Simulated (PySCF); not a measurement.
[Er(Cp)]2+ at several levels of theory

Computed with PySCF 2.14.0 (density fitting, no spin-orbit coupling) at the geometry relaxed with r2SCAN:

```xyz
11
[Er(Cp)]2+ (singlet in the valence; each metal's 4f electrons, 11 of them, lie in its core potential, out of spins and levels)
Er    0.0000    0.0000   -0.5641
C     1.2149    0.0000    1.6033
C     0.3754    1.1554    1.6033
C    -0.9829    0.7141    1.6033
C    -0.9829   -0.7141    1.6033
C     0.3754   -1.1554    1.6033
H     2.3107    0.0000    1.6440
H     0.7140    2.1976    1.6440
H    -1.8694    1.3582    1.6440
H    -1.8694   -1.3582    1.6440
H     0.7140   -2.1976    1.6440
```

```csv
level,basis,state,HOMO (eV),gap (eV),charge on Er1 (e),population of f-type functions on Er1 (polarisation alone where 4f lies in the core),dipole about the centre of mass (D),largest force component (eV/Å)
r2SCAN,"Er lcecp-1-SVP with ECP57, C def2-SVP, H def2-SVP",singlet,-16.39,3.52,1.48,0.02,2.55,0.02
r2SCAN,"Er lcecp-1-TZVP with ECP57, C def2-TZVP, H def2-TZVP",singlet,-16.21,3.50,1.73,0.02,2.43,0.38
```

In the lcecp rows the 4f levels are missing from HOMO and gap, and the state counts the valence alone.

Charges are Mulliken's, which hang on the basis. The relaxation used the grid (50, 194), these runs (75, 302) or, all-electron (x2c bases, spin-free X2C Hamiltonian), (99, 590).

Order these levels, in the first row's basis, by the HOMO–LUMO gap they give here, smallest first.
A. revPBE
B. PBE0
C. B3LYP
D. TPSSh

A (3.09 eV), D (3.97 eV), C (4.25 eV), B (4.89 eV).

And their other results?


```tsv
level	state	HOMO (eV)	gap (eV)	charge on Er1 (e)	population of f-type functions on Er1 (polarisation alone where 4f lies in the core)	dipole about the centre of mass (D)	largest force component (eV/Å)
TPSSh	singlet	-16.59	3.97	1.47	0.02	2.44	0.10
B3LYP	singlet	-16.95	4.25	1.41	0.02	2.40	0.34
revPBE	singlet	-16.21	3.09	1.40	0.02	2.09	0.33
PBE0	singlet	-17.22	4.89	1.49	0.03	2.54	0.20
```

In the first row's basis the gap widens with exact exchange: 3.1 to 3.5 eV for revPBE, r2SCAN (none); 4.0 to 4.9 eV for TPSSh, B3LYP, PBE0 (a fixed share).

No frequency check is given that shows the relaxed geometry to be a minimum. An lcecp potential fixes the number of 4f electrons, so in runs with it no electron can move into or out of that shell.

Cost: 6 timed runs behind this (inputs of 11 atoms) needed 7.8 to 56 s of wall time each (median 10 s), on 2 threads of Arm Neoverse V2. The hosts were shared with other jobs.
